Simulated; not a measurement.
Values are calculated unless marked as measured or tabulated.
Excited configurations of Pu I: one electron is placed in a higher orbital outside [Rn] 5f6 7s1. The ground configuration is [Rn] 5f6 7s2. Code: a radial shooting solver on a logarithmic mesh with Libxc functionals. Model: Dirac Kohn-Sham, BLYP, spin-unpolarised, spherical densities, point nucleus; open shells fill j = l - 1/2 first. Excitation = E - E(ground); binding = E(ion) - E, where the ion is the core of charge +1; n* = 1/sqrt(2 binding) in atomic units, and the quantum defect is n - n*.

6d3/2: excitation (eV) 2.378; binding (eV) 3.894; n* 1.869; quantum defect 4.131; eigenvalue (eV) -1.121; <r> (bohr) 3.790
7p1/2: excitation (eV) 2.576; binding (eV) 3.697; n* 1.918; quantum defect 5.082; eigenvalue (eV) -1.757; <r> (bohr) 5.455
7d3/2: excitation (eV) 4.925; binding (eV) 1.348; n* 3.177; quantum defect 3.823; eigenvalue (eV) -0.585; <r> (bohr) 12.24

The Delta-SCF ionisation energy is 6.273 eV (NIST Atomic Spectra Database: 6.026 eV, measured). Self-interaction in the functional shifts the binding energies and quantum defects, so they are the method's values and not measured ones. Spin polarisation and multiplet splitting are left out, so open shells lie too high by an amount that depends on their filling.

Beside tabulated values, note that spin-unpolarised runs miss the spin-polarisation part of the exchange energy of open shells.

Timing: 5 timed runs behind this took 0.3 to 0.87 s of wall time each (median 0.32 s), on one thread (processor not recorded).
